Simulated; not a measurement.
Reaction (formal exchange of groups at the Si–C bond): `N[SiH2]CBS` + `CCC(C)N` → `CC(N)[SiH2]N` + `CCCBS`

Computed with an electronic-structure code on PBE0-D4/def2-TZVP structures; ΔE is electronic, products minus reactants. CBS: MP2 limit from def2 TZ/QZ plus the TZ coupled-cluster correction, frozen cores. Functionals use def2-TZVPP. B3LYP here is the variant with VWN-RPA as its local correlation; programs differ in this. Each species was taken in one conformer, which may not be the lowest.

```json
{"level": "PBE-D4", "ΔE (kJ/mol)": "46.0", "difference from CCSD(T)/CBS": "-2.2"}
{"level": "r2SCAN-D4", "ΔE (kJ/mol)": "50.4", "difference from CCSD(T)/CBS": "2.2"}
{"level": "PBE0-D4", "ΔE (kJ/mol)": "47.7", "difference from CCSD(T)/CBS": "-0.5"}
{"level": "B3LYP-D4", "ΔE (kJ/mol)": "45.7", "difference from CCSD(T)/CBS": "-2.5"}
{"level": "ωB97X-V", "ΔE (kJ/mol)": "46.3", "difference from CCSD(T)/CBS": "-1.9"}
{"level": "ωB97M-V", "ΔE (kJ/mol)": "47.1", "difference from CCSD(T)/CBS": "-1.1"}
{"level": "B2PLYP", "ΔE (kJ/mol)": "47.1", "difference from CCSD(T)/CBS": "-1.1"}
{"level": "PBE", "ΔE (kJ/mol)": "45.7", "difference from CCSD(T)/CBS": "-2.5"}
{"level": "r2SCAN", "ΔE (kJ/mol)": "50.3", "difference from CCSD(T)/CBS": "2.1"}
{"level": "PBE0", "ΔE (kJ/mol)": "47.3", "difference from CCSD(T)/CBS": "-0.9"}
{"level": "B3LYP", "ΔE (kJ/mol)": "45.2", "difference from CCSD(T)/CBS": "-3.0"}
{"level": "HF/def2-TZVPP", "ΔE (kJ/mol)": "48.2", "difference from CCSD(T)/CBS": "0.0"}
{"level": "MP2/def2-TZVPP", "ΔE (kJ/mol)": "50.5", "difference from CCSD(T)/CBS": "2.3"}
{"level": "SCS-MP2/def2-TZVPP", "ΔE (kJ/mol)": "48.7", "difference from CCSD(T)/CBS": "0.5"}
{"level": "CCSD/def2-TZVPP", "ΔE (kJ/mol)": "48.2", "difference from CCSD(T)/CBS": "0.0"}
{"level": "CCSD(T)/def2-TZVPP", "ΔE (kJ/mol)": "48.8", "difference from CCSD(T)/CBS": "0.6"}
{"level": "HF/def2-QZVPP", "ΔE (kJ/mol)": "48.1", "difference from CCSD(T)/CBS": "-0.1"}
{"level": "MP2/def2-QZVPP", "ΔE (kJ/mol)": "50.1", "difference from CCSD(T)/CBS": "1.9"}
{"level": "SCS-MP2/def2-QZVPP", "ΔE (kJ/mol)": "48.3", "difference from CCSD(T)/CBS": "0.1"}
{"level": "HF/CBS(def2)", "ΔE (kJ/mol)": "48.1", "difference from CCSD(T)/CBS": "-0.1"}
{"level": "MP2/CBS(def2)", "ΔE (kJ/mol)": "49.9", "difference from CCSD(T)/CBS": "1.7"}
{"level": "CCSD/CBS(def2)", "ΔE (kJ/mol)": "47.6", "difference from CCSD(T)/CBS": "-0.6"}
{"level": "CCSD(T)/CBS", "ΔE (kJ/mol)": "48.2", "difference from CCSD(T)/CBS": "0"}
```

Largest T1 diagnostic among the species: 0.012.

CCSD(T)/CBS has its own doubt, a few kJ/mol and more with outer-core shells, so smaller differences from it don't rank the levels.

Wall-clock times of runs on species here (13 to 16 atoms): PBE-D4/def2-TZVPP single point (4 runs), 1.4 to 3.7 s each; B3LYP-D4/def2-TZVPP single point (4 runs), 2.9 to 6.5 s each; wB97X-V/def2-TZVPP single point (4 runs), 4 to 10 s each; wB97M-V/def2-TZVPP single point (4 runs), 6 to 14 s each; PBE0-D4/def2-TZVP relaxation (4 runs), 31 s to 2 min each; CCSD(T)/def2-TZVPP single point (4 runs), 81 s to 12 min each. They ran on 4 threads of various AMD EPYC, Arm Neoverse and Intel Xeon processors. The hosts were shared, so the times are rough. The program was a development build.
